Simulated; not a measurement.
Reactions of CH₉AlOSi₂, SMILES `C[SiH2][AlH][O][SiH3]`.

Gas-phase electronic energies from the program, PBE0-D4/def2-TZVP geometries. CCSD(T)/CBS adds triple-zeta CCSD(T) − MP2 to the extrapolated MP2 energy (def2 sets, frozen cores). This one scheme is used for every species. DFT in def2-TZVPP. No spin–orbit coupling; open shells (•) take unrestricted orbitals. def2 core potentials past Kr. For Ge, Sn outer-core shells are correlated without core-valence functions, which leaves a few kJ/mol of doubt a bond. Scalar relativity is left out up to krypton. One conformer a species, not always the lowest. Close contacts that the SMILES don't draw, and that count in the energies: Cl···Al 2.46 Å in `C[SiH2][AlH][CH2]Cl`.

```
                                                                                          reaction  MP2/CBS(def2) (kcal/mol)  CCSD/CBS(def2) (kcal/mol)  PBE0-D4 (kcal/mol)
               `C[SiH2][AlH][O][SiH3]` + `C[NH][AlH2]` → `C[SiH2][N](C)[AlH2]` + `[AlH2][O][SiH3]`                     -15.3                      -12.9                -9.0
                                          `C[SiH2][AlH][O][SiH3]` → `[AlH][O][SiH3]`• + `C[SiH2]`•                      71.9                       71.7                68.9
                        `C[SiH2][AlH][O][SiH3]` + `CC(=O)O` → `C[SiH2]OC(C)=O` + `[AlH2][O][SiH3]`                     -23.0                      -21.5               -16.0
                               `C[SiH2][AlH][O][SiH3]` + `CCl` → `C[SiH2][AlH][CH2]Cl` + `O[SiH3]`                      36.7                       37.8                34.6
                                  `C[SiH2][AlH][O][SiH3]` + `BC` → `C[BH][AlH][SiH2]C` + `O[SiH3]`                      49.4                       47.7                43.6
                                  `C[SiH2][AlH][O][SiH3]` + `SS` → `C[SiH2]SS` + `[AlH2][O][SiH3]`                     -18.4                      -15.1               -13.2
`C[SiH2][AlH][O][SiH3]` + `N=[C]1[CH2][GeH2]1` → `[SiH3]/N=[C]1/[CH2][GeH2]1` + `C[SiH2][AlH][OH]`                      12.1                       14.5                12.2
                                    `C[SiH2][AlH][O][SiH3]` + H₂O → `C[SiH2][AlH][OH]` + `O[SiH3]`                       6.1                        6.3                 5.6
                             `C[SiH2][AlH][O][SiH3]` + `[SnH4]` → `C[SiH2][AlH][SnH3]` + `O[SiH3]`                      27.4                       27.5                25.2
   `C[SiH2][AlH][O][SiH3]` + `[CH3][Al]([OH])[F]` → `[CH3][AlH][SiH2]C` + `[OH][Al]([F])[O][SiH3]`                       5.2                        4.8                 5.7
```

Give the CCSD(T)/CBS values in the same order. (Estimate.)

The program gave: -12.8, 73.1, -20.9, 36.5, 47.1, -15.3, 13.4, 6.3, 27.1, 5.2 kcal/mol.

Largest T1 diagnostic: 0.015, for `[AlH][O][SiH3]`•.

Wall-clock times of runs on species here (3 to 15 atoms): PBE0-D4/def2-TZVPP single point (24 runs), 0.2 to 6 s each on 2 to 4 threads, plus one NVIDIA H100 GPU for one of the runs; PBE0-D4/def2-TZVP relaxation (24 runs), 0.8 s to 2.4 min each on 2 to 4 threads, plus one NVIDIA H100 GPU for one of the runs; CCSD(T)/def2-TZVPP single point (24 runs), 0.3 s to 22 min each on 2 to 4 threads, plus one NVIDIA H100 GPU for 2 of the runs; PBE0-D4/def2-TZVP vibrational analysis (18 runs), 0.8 s to 3.6 min each on 2 to 4 threads. They ran on various AMD EPYC, Arm Neoverse and Intel Xeon processors (where recorded). Some hosts and some GPUs were shared, so the times are rough. The program was a development build.
